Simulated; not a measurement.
Values are calculated unless marked as measured or tabulated.
Species: Pa XLI. Configuration: [Ar] 3d10 4s2 4p5.5 4d10 4f5 5f0.5 (fractional occupations, a model configuration). Level of theory: scalar-relativistic Kohn-Sham, PBEsol, spin-polarised, spherical densities, finite nucleus; open shells are filled with parallel spins first (spin-orbit coupling, left out, can overturn this in heavy ions); Fermi nuclear charge, rms radius 5.6995 fm (a radial shooting solver on a logarithmic mesh with Libxc functionals).

Local quantities along the radius. ELF = 1/(1 + alpha^2) is the electron localisation function; alpha = (tau - tau_W)/tau_unif compares the Pauli kinetic energy density with that of the uniform gas (summed over spins); s = |grad rho|/(2 (3 pi^2)^(1/3) rho^(4/3)) is the reduced gradient; r v_xc is r times the local exchange-correlation potential of spin up (hartree bohr); 4 pi r^2 rho is in e/bohr. tau is taken from the large components.

r (bohr)	ELF	alpha	s	r v_xc	4 pi r^2 rho
0.001054	1.000	0.02155	0.9088	-0.1494	22.26
0.001373	0.999	0.02454	0.8102	-0.1736	31.19
0.001773	0.999	0.02874	0.7389	-0.2024	42.51
0.002309	0.999	0.03522	0.6874	-0.2377	57.15
0.003006	0.998	0.04544	0.6564	-0.2785	74.54
0.003883	0.996	0.06181	0.6447	-0.3222	92.94
0.005056	0.992	0.09164	0.6512	-0.3696	111.2
0.006531	0.979	0.1466	0.6750	-0.4149	124.7
0.008505	0.936	0.2626	0.7130	-0.4564	130.8
0.01099	0.801	0.4992	0.7444	-0.4876	127.5
0.01431	0.525	0.9503	0.7147	-0.5108	118.7
0.01848	0.344	1.381	0.5561	-0.5383	115.0
0.02406	0.399	1.228	0.3445	-0.6119	127.7
0.03108	0.616	0.7903	0.2817	-0.7299	155.0
0.04047	0.742	0.5903	0.3535	-0.8399	176.9
0.05228	0.654	0.7272	0.4543	-0.8930	169.2
0.06808	0.399	1.227	0.4286	-0.9030	145.0
0.08864	0.421	1.172	0.2367	-0.9998	146.9
0.1145	0.671	0.6994	0.2593	-1.174	166.4
0.1491	0.668	0.7043	0.4537	-1.227	142.9
0.1926	0.318	1.464	0.4853	-1.153	93.75
0.2508	0.441	1.126	0.1866	-1.300	88.22
0.324	0.741	0.5905	0.3448	-1.452	90.75
0.4218	0.670	0.7012	0.7713	-1.295	50.47
0.5449	0.224	1.864	1.622	-0.8840	13.63
0.7096	0.016	7.791	2.885	-0.5740	2.167
0.9166	0.004	15.73	4.744	-0.4090	0.4003
1.193	0.000	57.43	14.26	-0.3099	0.03724
1.542	0.000	565.4	66.15	-0.1076	0.0009171

On this mesh the ELF has minima near r = 0.021, 0.077, 0.22 bohr, which separate the shells, and maxima near 0.040 (0.74), 0.13 (0.72), 0.37 (0.75).

The run behind this needed 0.23 s of wall time on one thread (processor not recorded).
